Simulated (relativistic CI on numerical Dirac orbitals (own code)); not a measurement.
Calculated at this level of theory: Dirac-Coulomb-Breit CI, orbitals from a KLI potential per configuration, model QED, unscaled Slater integrals (own radial code, finite nucleus).

The strongest absorption lines from the ground level of an ion, among the configurations computed and to levels below about 1920 eV (vacuum wavelength in nm, gf): 1.0819 (0.0011), 1.0942 (0.0056), 1.4832 (0.79), 1.4859 (1.4), 1.5196 (0.012), 1.5421 (0.58), 1.6036 (0.18), 1.6215 (0.0019).

Q: Which ion is it?
A. Fm⁷⁵⁺
B. Sg⁸³⁺
C. Fm⁷⁷⁺
D. Ra⁶⁵⁺

A: C. Fm⁷⁷⁺ has 23 electrons and the ground level 3s²3p⁶3d⁵ ²D5/2; the strongest line goes to 3s²3p⁵3d⁶ ²D°5/2. The pattern of lines fixes the number of electrons, and along that sequence the line energies rise steadily with the charge (about as its square where n changes within one kind of shell, about linearly where n is kept but much faster in heavy ions where fine structure, which grows about as Z⁴, sets the gap, and irregularly where shells cross), which fixes Z. Configurations outside the model, such as inner-shell arrays, can give stronger lines. At this charge energies of transitions that change n are usually good to better than 1 %, and those within a shell (Δn = 0) to a few per cent.

LS names give the leading component of a level, which can be under half, so a name can repeat, a term be missing and a line seem to break the LS rules.

Run time: the calculation behind this took 0.97 s on one thread (processor not recorded).
